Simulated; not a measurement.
Results of a calculation; reference values are marked as such.
Ionisation ladder of lithium, from Li I to Li III. Each ion is in the ground configuration listed by NIST, and IE = E(next ion) - E(this ion), with E = 0 for the bare nucleus. Code: a radial shooting solver on a logarithmic mesh with Libxc functionals. Model: Dirac Kohn-Sham, PBEsol, spin-unpolarised, spherical densities, point nucleus.

species  configuration  E (hartree)  IE, Delta-SCF (eV)  -e(HOMO) (eV)   HOMO  <r> HOMO (bohr)  IE, NIST (eV)    kind  error (eV)
Li I          [He] 2s1     -7.38782               5.187          2.822  2s1/2             3.95          5.392    exp.      -0.205
Li II             [He]     -7.19721              78.568         59.844  1s1/2            0.581         75.640  theory      +2.928
Li III             1s1     -4.30987              117.28         98.086  1s1/2            0.517         122.45  theory        -5.2

Reference values: NIST Atomic Spectra Database (exp. = measured, semi-emp. = semi-empirical, theory = theoretical value adopted there). The ionisation energy per charge of the ion left behind rises most, in proportion, at Li II ([He]), from 5.187 to 39.284 eV. Spin polarisation and multiplet splitting are left out, so open shells lie too high by an amount that depends on their filling.

Beside tabulated values, note that spin-unpolarised runs miss the spin-polarisation part of the exchange energy of open shells.

Run times: 3 timed runs behind this took 0.02 to 3 s of wall time each, on one thread (processor not recorded).
